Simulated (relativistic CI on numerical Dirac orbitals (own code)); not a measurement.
## Mc80+: computed level list

These numbers are calculated, not measured: Dirac-Coulomb-Breit CI, separate exchange-only KLI orbitals for each configuration, QED by a radiative potential, unscaled Slater integrals (own radial code, finite nucleus).

CI space (outside the closed core [Ar] 3d10): 4s2 4p5, 4s2 4p4 4d, 4s 4p6, 4s2 4p4 4f, 4s 4p5 4d, 4s 4p5 4f, 4s2 4p3 4d 4f, 4s 4p4 4d2, 4p6 4d, 4p6 4f, 4s2 4p4 5s, 4s 4p4 4f2, 4s2 4p3 4f 5s, 4s2 4p4 5p, 4p5 4d 4f, 4s 4p4 4d 5s, 4p6 5s, 4s2 4p4 5d, 4s 4p5 5s, 4s2 4p4 5f, 4s2 4p4 5g, 4s 4p5 5p, 4s2 4p4 6s, 4p5 4f 5s, 4s 4p5 5d, 4s2 4p4 6p, 4s 4p4 5s2, 4s2 4p3 4d2, 4s2 4p2 4d3, 4s2 4p2 4d2 4f, 4s 4p3 4d3, 4s 4p3 4d2 4f, 4s2 4p2 4d2 5s, 4p5 4d2, 4p4 4d3, 4p4 4d2 4f, 4p4 4d2 5s, 4s2 4p3 5s2, 4s2 4p2 4d 5s2, 4s2 4p2 4f 5s2, 4s 4p3 4d 5s2, 4s 4p3 4f 5s2, 4p5 4d 5s, 4p4 4d 4f 5s, 4p4 4d 5s2. Double excitations out of closed p, d and f shells are left out; levels of such configurations are missing from the list, as are those of other unlisted configurations, and high levels can miss mixing partners. These lack a partner that the ground configuration has and come out too high: 4s2 4p4 5p, 4s2 4p4 5d, 4s 4p5 5s, 4s2 4p4 5f, 4s2 4p4 5g.

The lowest level is 4s2 4p5 2P°_3/2, with 100 % of that term; Hund's rules for 4s2 4p5 give 2P° with J = 3/2, in agreement.

```tsv
No.	Configuration	Term	J	E (Ry)	%	Next component (%)	Landé g
1	4s2 4p5	2P°	3/2	0.0000	100		1.318
2	4p4(1D) 4d	2D	3/2	22.4815	34	33 4D	1.176
3	4p4(3P) 4d	4D	5/2	22.9994	32	28 2F	1.140
4	4p4(3P) 4d	4P	1/2	23.0258	53	24 2P	1.791
5	4p4(3P) 4d	2F	7/2	23.1151	38	30 2G	1.092
6	4p4(1S) 4d	2D	3/2	24.3492	66	18 4F	0.817
7	4p4(1D) 4d	2F	7/2	36.5269	49	40 4D	1.240
8	4p4(3P) 4d	4F	9/2	36.6402	67	33 2G	1.245
9	4p4(3P) 4d	2P	1/2	37.3402	63	21 2S	1.079
10	4p4(1S) 4d	2D	5/2	38.4569	57	20 4P	1.199
11	4p4(3P) 4d	2P	3/2	39.2483	45	33 2D	1.204
12	4p4(3P) 4d	2D	5/2	39.7163	63	18 4D	1.199
13	4p3(2P°) 4d2(3F)	4F°	3/2	45.8726	27	25 2D°	0.895
14	4s2 4p3 4d2	2F°	5/2	46.4030	24	22 4F°	0.977
15	4p3(2P°) 4d2(3F)	4D°	1/2	46.4130	48	28 2P°	0.230
16	4p3(2P°) 4d2(3F)	2G°	7/2	46.4745	27	21 2F°	1.022
17	4p3(2P°) 4d2(1S)	2P°	3/2	47.8396	24	20 2D°	1.328
18	4p3(2P°) 4d2(3F)	4G°	9/2	59.7657	32	18 2G°	1.161
19	4s2 4p3 4d2	2F°	7/2	59.9979	22	19 4F°	1.189
20	4p3(2P°) 4d2(3P)	4D°	5/2	60.6222	26	20 4P°	1.373
21	4p3(2P°) 4d2(3F)	2F°	5/2	60.6940	23	15 4D°	1.096
22	4p3(2P°) 4d2(3F)	4D°	3/2	60.7745	32	18 2D°	1.082
23	4p3(2D°) 4d2(3P)	4P°	1/2	60.7878	38	21 2S°	1.530
24	4p3(2P°) 4d2(1G)	2H°	11/2	60.8287	43	30 4G°	1.124
25	4p3(2P°) 4d2(1G)	2F°	7/2	60.9842	27	26 2G°	1.079
26	4p3(2P°) 4d2(1G)	2G°	9/2	61.2284	23	15 4s2 4p4 4f 2G°	1.065
27	4p3(2P°) 4d2(3F)	2G°	7/2	61.8063	18	16 2F°	1.110
28	4p3(2P°) 4d2(1G)	2F°	5/2	62.0750	25	21 2D°	1.054
29	4p3(2P°) 4d2(3P)	2P°	3/2	62.4145	20	18 4P°	1.324
30	4p3(2P°) 4d2(1G)	2F°	5/2	62.5204	24	20 2D°	1.041
31	4p3(2P°) 4d2(3P)	2D°	3/2	62.9003	25	24 4F°	0.992
32	4p3(2P°) 4d2(3P)	2P°	1/2	63.0786	28	24 4s2 4p4 4f 4D°	0.601
33	4p4(1D) 4f	2F°	5/2	63.3463	38	33 4F°	0.995
34	4p4(3P) 4f	4D°	3/2	63.5828	30	30 2D°	0.942
35	4p4(3P) 4f	4D°	1/2	63.9585	40	21 4s2 4p3 4d2 2P°	0.353
36	4p4(3P) 4f	4F°	7/2	64.3510	27	20 2G°	1.086
37	4p4(3P) 4f	2G°	9/2	65.0722	23	18 2H°	1.069
38	4p4(1S) 4f	2F°	5/2	65.7230	45	13 4G°	0.908
39	4p4(3P) 4f	4G°	11/2	67.7059	65	32 2H°	1.200
40	4p4(1D) 4f	2G°	9/2	67.7241	49	39 4F°	1.186
41	4p4(3P) 4f	2D°	3/2	68.3489	51	30 2P°	1.005
42	4p4(3P) 4f	2F°	7/2	68.4561	61	17 4F°	1.139
43	4p4(1D) 4f	2D°	5/2	68.8027	46	28 2F°	1.105
44	4p4(1S) 4f	2F°	7/2	69.4574	59	19 4D°	1.142
45	4p2(3P) 4d3(2D)	4F	3/2	70.0335	32	26 2D	0.762
46	4p3(2P°) 4d2(3F)	4G°	11/2	74.8233	43	24 2H°	1.212
47	4p3(2P°) 4d2(1D)	2D°	5/2	75.4440	30	21 2F°	1.212
48	4p3(2P°) 4d2(1D)	2F°	7/2	75.4811	31	30 4D°	1.225
49	4p3(2P°) 4d2(3F)	4F°	9/2	76.0087	42	27 2G°	1.209
50	4p3(2P°) 4d2(1D)	2P°	1/2	76.7535	48	20 4D°	0.981
51	4p3(2P°) 4d2(1S)	2P°	3/2	77.4772	34	22 2D°	1.288
52	4p3(2P°) 4d2(3F)	2D°	5/2	77.9575	31	22 2F°	1.148
53	4p3(2P°) 4d2(3F)	2F°	7/2	78.2692	34	23 4D°	1.173
54	4p3(2P°) 4d2(1S)	2P°	3/2	78.7791	32	27 2D°	1.245
55	4s2 4p5	2P°	1/2	80.9010	99		0.640
56	4p2(1S) 4d3(2H)	2H	9/2	84.0755	22	17 2G	0.999
57	4p2(1S) 4d3(4F)	4F	5/2	84.1177	28	15 6G	1.050
58	4p2(1S) 4d3(2G)	2G	7/2	84.2129	19	13 2F	1.001
59	4p2(1S) 4d3(4P)	4P	3/2	84.5107	16	15 4F	1.106
60	4p2(1S) 4d3(4P)	4P	1/2	84.7785	25	20 2P	1.529
61	4s2 4p3 4d 4f	2H	9/2	85.1698	28	27 4I	0.901
62	4p3(2P°) 4d<3D°> 4f	4H	7/2	85.5000	33	22 2G	0.849
63	4p2(1S) 4d3(2D)	2D	5/2	85.6325	16	13 2F	1.078
64	4p3(2P°) 4d<3P°> 4f	4G	5/2	86.1269	44	18 2F	0.693
65	4p3(2P°) 4d<1F°> 4f	2I	11/2	86.1678	28	17 4K	0.971
66	4p3(2P°) 4d<3D°> 4f	4D	1/2	86.3092	39	27 2P	0.549
67	4s2 4p3 4d 4f	2D	3/2	86.3622	23	21 4F	0.953
68	4p3(2P°) 4d<1F°> 4f	2F	5/2	86.5375	21	16 4F	1.006
69	4p3(2P°) 4d<1F°> 4f	2G	7/2	86.5904	26	20 2F	0.997
70	4p3(2P°) 4d<3F°> 4f	4G	5/2	87.1654	31	25 2F	0.848
```

Energies count from the lowest computed level; ° marks odd parity. Percentages are summed over parent terms; the parents shown are those of the largest component, closed shells are left out there, and <> holds an intermediate term.

The mean weight of the leading LS term, summed over parents, in these 70 levels is 37 %, and that of the leading jj configuration (from the same eigenvectors) 91 %, so jj coupling describes them better and the LS labels are nominal.

At this charge energies of transitions that change n are usually good to better than 1 %, and those within a shell (Δn = 0) to a few per cent.

LS names give the leading component of a level, which can be under half, so a name can repeat, a term be missing and a line seem to break the LS rules.

The calculation behind this took 17 s of wall time on one thread of Arm Neoverse V2. The host was shared with other jobs.
